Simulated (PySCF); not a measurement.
Isomers of C3H10FNSi2, one GFN2-xTB conformer each. Single-point energies are computed at PBE0/pcSseg-1 (PySCF, gas phase, no added dispersion term), electronic only.

```csv
SMILES,GFN2-xTB relative energy (kcal/mol)
FC[C@H]1C[SiH2]N[SiH2]1,37.0
C/C=C/N([SiH3])[SiH2]F,0.0
```

Conformers: `[F:1][CH2:2][C@H:3]1[CH2:4][SiH2:5][NH:6][SiH2:7]1` with F1–C2–C3–C4 -179°, C2–C3–C4–Si5 162°, C3–C4–Si5–N6 -29°, C4–Si5–N6–Si7 9°, Si5–N6–Si7–C3 8°; `[CH3:1]/[CH:2]=[CH:3]/[N:4]([SiH3:5])[SiH2:6][F:7]` with C2–C3–N4–Si5 11°, C3–N4–Si6–F7 175°.

Problem. What does PBE0/pcSseg-1 give for the same structures?

Solution. 
| SMILES | PBE0/pcSseg-1 E (Eh) | PBE0/pcSseg-1 (kcal/mol) | GFN2-xTB (kcal/mol) | point group |
| --- | --- | --- | --- | --- |
| C/C=C/N([SiH3])[SiH2]F | -853.38140 | 0.0 | 0.0 | C1 |
| FC[C@H]1C[SiH2]N[SiH2]1 | -853.36673 | 9.2 | 37.0 | C1 |

Both levels put the same isomer lowest. As drawn, the lower has an Si–F bond and a C=C bond outside aromatic rings, which the higher lacks; the higher has an N–H bond and an Si–C bond, which the lower lacks.

Problem. Which frontier levels, dipoles and rotational constants go with these structures?

Solution. 
| SMILES | HOMO (eV, PBE0/pcSseg-1) | LUMO (eV) | dipole (D) | A, B, C (MHz) |
| --- | --- | --- | --- | --- |
| C/C=C/N([SiH3])[SiH2]F | -6.24 | 0.31 | 1.51 | 2999, 976.9, 755.3 |
| FC[C@H]1C[SiH2]N[SiH2]1 | -7.24 | 0.46 | 1.82 | 3354, 1165, 910.8 |

Time and hardware: of two timed runs behind this (PBE0/pcSseg-1 NMR shielding; inputs of 17 atoms), the shorter took 27 s of wall time and the longer 40 s, on one thread of Arm Neoverse V2 or Intel Xeon Platinum 8375C. The hosts were shared, so the times are rough.
